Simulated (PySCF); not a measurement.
From one molecule to another.

First species: C4H11PSi.
Cartesian coordinates in Å at the PBE0-D3(BJ)/def2-SVP level; atoms count from 1:
```
atom  x, y, z in Å
P1     3.091   -0.979   -0.060
Si2    1.570    0.697   -0.225
C3    -0.114   -0.066   -0.575
C4    -0.757   -0.971    0.509
C5    -2.123   -0.345    0.172
C6    -1.387    0.819   -0.516
H7     2.591   -1.426    1.203
H8     4.099   -0.156    0.531
H9     2.012    1.591   -1.342
H10    1.481    1.520    1.025
H11   -0.072   -0.604   -1.537
H12   -0.643   -2.060    0.391
H13   -0.425   -0.701    1.525
H14   -2.798   -0.104    1.008
H15   -2.679   -0.957   -0.555
H16   -1.786    1.191   -1.472
H17   -1.262    1.680    0.161
```

Second species: Cu(CO)(OH), CHCuO₂ (singlet state).
Geometry (PBE0-D3(BJ)/def2-SVP, Å), atoms numbered from 1 in this order:
```xyz
5
CHCuO2 angstrom
Cu    -0.060    0.154   -0.155
C     -0.078    0.198    1.632
O     -0.076    0.189    2.765
O     -0.055    0.133   -1.916
H      0.269   -0.674   -2.326
```

Levels: wB97X-D/def2-SVPD for dipole moment, HOMO energy, LUMO energy, HOMO–LUMO gap, static isotropic polarisability and electronic spatial extent ⟨r²⟩ about the centre of nuclear charge; TDDFT wB97X-D/def2-SVPD for lowest singlet excitation; TDA wB97X-D/def2-SVPD for lowest triplet excitation (Tamm–Dancoff); ΔSCF wB97X-D/def2-SVPD for vertical ionisation energy; PBE0-D3(BJ)/def2-SVP for rotational constant A and rotational constant C. Geometries: PBE0-D3(BJ)/def2-SVP. All species are isolated and taken at one optimised geometry, non-relativistic unless stated; the electronic structure was computed with PySCF and density fitting.

Dipoles, sizes and rotational constants follow the conformer. The torsions of the flexible species, by atom-mapped SMILES:
- `[PH2:1][SiH2:2][CH:3]1[CH2:4][CH2:5][CH2:6]1`: P1–Si2–C3–C4 65°, H–P1–Si2–C3 -72°, H–P1–Si2–C3 -166°

```json
{"property": "dipole moment", "column X": "3.76 D", "column Y": "1.22 D"}
{"property": "HOMO energy", "column X": "-9.06 eV", "column Y": "-9.15 eV"}
{"property": "LUMO energy", "column X": "-0.61 eV", "column Y": "1.91 eV"}
{"property": "HOMO–LUMO gap", "column X": "8.45 eV", "column Y": "11.06 eV"}
{"property": "lowest singlet excitation", "column X": "3.89 eV", "column Y": "6.55 eV"}
{"property": "lowest triplet excitation (Tamm–Dancoff)", "column X": "3.65 eV", "column Y": "5.78 eV"}
{"property": "static isotropic polarisability", "column X": "42.0 au", "column Y": "101.6 au"}
{"property": "vertical ionisation energy", "column X": "9.45 eV", "column Y": "9.42 eV"}
{"property": "electronic spatial extent ⟨r²⟩ about the centre of nuclear charge", "column X": "468 bohr²", "column Y": "1224 bohr²"}
{"property": "rotational constant A", "column X": "698.498 GHz", "column Y": "5.198 GHz"}
{"property": "rotational constant C", "column X": "2.333 GHz", "column Y": "0.971 GHz"}
```

**Question.** Which column belongs to which species?

**Answer.** Column X is the second species and column Y the first. The first has 17 atoms and 64 electrons, the second 5 and 52.

**Question.** How does each property change from the first species to the second?

**Answer.** dipole moment +2.54 D; HOMO energy +0.09 eV; LUMO energy -2.52 eV; HOMO–LUMO gap -2.61 eV; lowest singlet excitation -2.66 eV; lowest triplet excitation (Tamm–Dancoff) -2.13 eV; static isotropic polarisability -59.6 au; vertical ionisation energy +0.03 eV; electronic spatial extent ⟨r²⟩ about the centre of nuclear charge -756 bohr²; rotational constant A +693.300 GHz; rotational constant C +1.362 GHz.

On the first: The polarisability is 15.05 Å³ as a volume (1 au = 0.148185 Å³), or 1.59 au for each of the 64 electrons. S1 lies 4.51 eV below the HOMO–LUMO gap.

On the second: The principal polarisabilities are 31.5, 31.7 and 62.6 au; their mean is the isotropic value. The vertical singlet–triplet gap S1 − T1 is 0.24 eV (TDDFT singlet less Tamm–Dancoff triplet; S1: HOMO→LUMO, weight 0.88; T1: HOMO→LUMO+1, weight 0.84).

Wall-clock times with 5 to 17 atoms in the input: PBE0-D3(BJ)/def2-SVP geometry optimisation (2 runs), 38 to 77 s each; TDDFT wB97X-D/def2-SVPD (2 runs), 49 to 98 s each. They ran on one thread (processor not recorded). This isn't a like-for-like benchmark.
